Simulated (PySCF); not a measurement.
C4H10Si2, SMILES C=C1CC[Si@H]1[SiH3]. Heavy atoms are numbered as in [CH2:1]=[C:2]1[CH2:3][CH2:4][Si@H:5]1[SiH3:6]. Hydrogens are named by the atom that carries them.

Geometry optimised at B3LYP-D3(BJ)/def2-SVP. The geometry has at least one imaginary mode, so it is a saddle point at that level. The structure was generated by enumeration; whether it is a known compound was not checked.

All values below come from PBE/def2-TZVP in PySCF.

ESP charges are fitted to the potential on shells at 1.4 to 2.0 van der Waals radii. Atomic charges (e), one atom of each kind:

```csv
atom,IAO,ESP fit,Mulliken,meta-Löwdin,Löwdin
C1 (CH2),-0.31,-0.62,-0.30,-0.26,-0.20
C2,-0.23,0.15,-0.01,-0.18,-0.26
C3 (CH2),-0.27,-0.08,-0.13,-0.21,-0.23
C4 (CH2),-0.54,___,-0.31,-0.44,-0.34
Si5 (SiH),0.57,___,0.14,0.46,0.23
Si6 (SiH3),0.24,-0.04,0.01,0.15,0.11
H on C1,0.15,0.21,0.12,0.12,0.13
H on C3,0.15,0.07,0.10,0.12,0.14
H on C4,0.15,___,0.11,0.12,0.13
H on Si5,-0.10,___,-0.03,-0.07,-0.02
H on Si6,-0.08,___,-0.01,-0.06,-0.03
```

**Question.** Complete the blanks. (An estimate is asked for; the answer gives what the named calculation found.)

**Answer.** 
- C4 (CH2), ESP fit: -0.40
- Si5 (SiH), ESP fit: 0.32
- H on C4, ESP fit: 0.12
- H on Si5, ESP fit: -0.10
- H on Si6, ESP fit: -0.02

Computed Mayer and Wiberg (Löwdin basis) orders of the bonds:
| bond | Mayer | Wiberg |
|---|---|---|
| C1–C2 | 1.83 | 2.13 |
| C2–C3 | 0.95 | 1.15 |
| C3–C4 | 1.03 | 1.18 |
| C2–Si5 | 1.00 | 1.01 |
| C4–Si5 | 1.00 | 1.07 |
| Si5–Si6 | 0.94 | 1.12 |
